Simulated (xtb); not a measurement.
H4P2, triplet, at a GFN2-xTB geometry (a higher spin typed on purpose: for a closed-shell molecule this is an excited state), atoms displaced at random by about 0.06 Å a coordinate; GFN2-xTB (xtb).

A correct input:

The xtb input:
```
$ xtb mol.xyz --gfn 2 --chrg 0 --uhf 2 --opt --json

# file mol.xyz
6

P     -1.28149925    -0.20189918     0.25885340
P      1.29344697     0.29728116    -0.25073915
H     -1.69614485     1.09862490    -0.15490118
H     -1.40746640    -0.83955800    -0.67481672
H      1.64436464    -0.93782160     0.54199918
H      2.47351980     0.41615250    -0.71544941
```

It converges to -6.96144 Eh.

Edit:
```diff
-$ xtb mol.xyz --gfn 2 --chrg 0 --uhf 2 --opt --json
+$ xtb mol.xyz --gfn 3 --chrg 0 --uhf 2 --opt --json
```

### Question
What does the program do after this edit?

### Answer
--gfn 3 names no method. The program accepts it and gives the same energy as the correct input, -6.96144 Eh, so here the slip does no harm.

Edit:
```diff
-$ xtb mol.xyz --gfn 2 --chrg 0 --uhf 2 --opt --json
+$ xtb mol.xyz --gfn 2 --chrg 0 --uhf 2 --opt --iterations 3 --json
```

### Question
What does the program do after this edit?

### Answer
--iterations 3 is too few SCF cycles. The run doesn't converge: `-1- scf: Self consistent charge iterator did not converge`.

Edit:
```diff
-$ xtb mol.xyz --gfn 2 --chrg 0 --uhf 2 --opt --json
+$ xtb mol.xyz --gfn 2 --chrg 0 --uhf 2 --opt --optimise --json
```

### Question
What does the program do after this edit?

### Answer
An option is misspelt. The program ignores the option; the run is otherwise unchanged.
